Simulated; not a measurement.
All-electron atom: Eu38+ in [Ar] 3d5 4f2 (not the ground configuration). Calculated with a radial shooting solver on a logarithmic mesh with Libxc functionals: scalar-relativistic Kohn-Sham, PBE, spin-polarised, spherical densities, finite nucleus; open shells are filled with parallel spins first (spin-orbit coupling, left out, can overturn this in heavy ions); Fermi nuclear charge, rms radius 5.1115 fm.

Radial electron density D(r) = 4 pi r^2 rho(r):

| r (bohr) | D(r) (e/bohr) | spin D(r) |
|---|---|---|
| 0.0007966 | 2.641 | -0.000266 |
| 0.0008982 | 3.228 | -0.000324 |
| 0.001013 | 3.937 | -0.000395 |
| 0.001133 | 4.732 | -0.000474 |
| 0.001277 | 5.751 | -0.000576 |
| 0.00144 | 6.972 | -0.000697 |
| 0.001624 | 8.430 | -0.000841 |
| 0.001816 | 10.04 | -0.00100 |
| 0.002048 | 12.06 | -0.00120 |
| 0.002309 | 14.44 | -0.00143 |
| 0.002603 | 17.22 | -0.00170 |
| 0.002935 | 20.43 | -0.00201 |
| 0.003283 | 23.85 | -0.00234 |
| 0.003701 | 28.00 | -0.00274 |
| 0.004173 | 32.64 | -0.00318 |
| 0.004705 | 37.76 | -0.00366 |
| 0.005263 | 42.94 | -0.00414 |
| 0.005934 | 48.83 | -0.00467 |
| 0.00669 | 54.94 | -0.00521 |
| 0.007543 | 61.09 | -0.00573 |
| 0.008505 | 67.04 | -0.00620 |
| 0.009513 | 72.17 | -0.00654 |
| 0.01073 | 76.92 | -0.00672 |
| 0.01209 | 80.59 | -0.00659 |
| 0.01363 | 82.91 | -0.00591 |
| 0.01525 | 83.73 | -0.00440 |
| 0.0172 | 83.14 | -0.00112 |
| 0.01939 | 81.27 | 0.00527 |
| 0.02186 | 78.58 | 0.0173 |
| 0.02465 | 75.81 | 0.0396 |
| 0.02757 | 73.94 | 0.0766 |
| 0.03108 | 73.59 | 0.146 |
| 0.03505 | 75.65 | 0.266 |
| 0.03951 | 80.39 | 0.470 |
| 0.0442 | 86.84 | 0.779 |
| 0.04983 | 94.78 | 1.30 |
| 0.05618 | 101.9 | 2.10 |
| 0.06335 | 106.1 | 3.29 |
| 0.07142 | 105.6 | 4.98 |
| 0.07989 | 100.3 | 7.10 |
| 0.09007 | 90.30 | 9.99 |
| 0.1016 | 78.32 | 13.4 |
| 0.1145 | 67.80 | 17.3 |
| 0.1281 | 61.97 | 20.9 |
| 0.1444 | 61.19 | 24.2 |
| 0.1628 | 64.76 | 26.4 |
| 0.1836 | 69.18 | 27.1 |
| 0.207 | 70.37 | 25.9 |
| 0.2315 | 66.19 | 23.3 |
| 0.261 | 56.08 | 19.7 |
| 0.2943 | 42.60 | 15.7 |
| 0.3318 | 29.17 | 12.2 |
| 0.3712 | 19.00 | 9.43 |
| 0.4185 | 11.45 | 7.11 |
| 0.4718 | 6.818 | 5.20 |
| 0.532 | 4.040 | 3.55 |
| 0.5998 | 2.290 | 2.18 |
| 0.6709 | 1.228 | 1.20 |
| 0.7564 | 0.5406 | 0.537 |
| 0.8529 | 0.1944 | 0.194 |
| 0.9616 | 0.05500 | 0.0550 |
| 1.076 | 0.01321 | 0.0132 |
| 1.213 | 0.002126 | 0.00213 |
| 1.367 | 0.0002415 | 0.000242 |

D(r) has 3 maxima, at r = 0.0155, 0.0665, 0.200 bohr, and minima at 0.0299, 0.139 bohr, inside which lie 1.95, 11.10 electrons.

The run behind this took 0.11 s (wall time) on one thread (processor not recorded).
